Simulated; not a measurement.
Isolated molecules relaxed with PBE0-D4/def2-TZVP; ΔE leaves out vibrations. CBS: MP2 limit from def2 TZ/QZ plus the TZ coupled-cluster correction, frozen cores. DFT in def2-TZVPP. def2 core potentials past Kr. For Sn outer-core shells are correlated without core-valence functions, which leaves a few kJ/mol of doubt a bond. One conformer a species, not always the lowest.

Consider the ligand exchange at a B–C bond: `[SiH3]B[CH2][SnH3]` + `OCF` → `FCOB[SiH3]` + `[CH3][SnH3]`.

```json
{"level": "r2SCAN0-D4", "ΔE (kJ/mol)": "-85.5"}
{"level": "BHLYP-D4", "ΔE (kJ/mol)": "-93.7"}
{"level": "ωB97M-V", "ΔE (kJ/mol)": "-88.7"}
{"level": "r2SCANh", "ΔE (kJ/mol)": "-86.5"}
{"level": "CAM-B3LYP", "ΔE (kJ/mol)": "-102.1"}
{"level": "MP2/def2-SVP", "ΔE (kJ/mol)": "-100.4"}
{"level": "MP2/def2-TZVPP", "ΔE (kJ/mol)": "-81.5"}
{"level": "MP2/CBS(def2)", "ΔE (kJ/mol)": "-76.6"}
```

Problem. What does CCSD(T)/CBS give? (Estimate.)

Solution. The program gave: -82.4 kJ/mol. The listed levels differ from it by -3.1, -11.3, -6.3, -4.1, -19.7, -18.0, 0.9, 5.8 kJ/mol.

Largest T1 diagnostic among the species: 0.014.

At CCSD(T), def2-SVP lies −21.8 kJ/mol from the extrapolated value and def2-TZVPP −4.9 kJ/mol. From BLYP to BHLYP (50 % exact exchange), in def2-TZVPP and without D4, ΔE moves by −3.3 kJ/mol.

CCSD(T)/CBS has its own doubt, a few kJ/mol and more with outer-core shells, so smaller differences from it don't rank the levels.

Wall times of runs on species here (6 to 13 atoms): PBE0-D4/def2-TZVPP single point (4 runs), 0.9 to 2.9 s each; B97M-V/def2-TZVPP single point (4 runs), 2.5 to 14 s each; wB97M-V/def2-TZVPP single point (4 runs), 3.1 to 10 s each; PBE0-D4/def2-TZVP vibrational analysis (4 runs), 24 s to 3.9 min each. They ran on 2 to 4 threads of Intel Xeon Platinum 8488C or virtual AMD Turin (where recorded). Some hosts were shared, so the times are rough. The program was a development build.
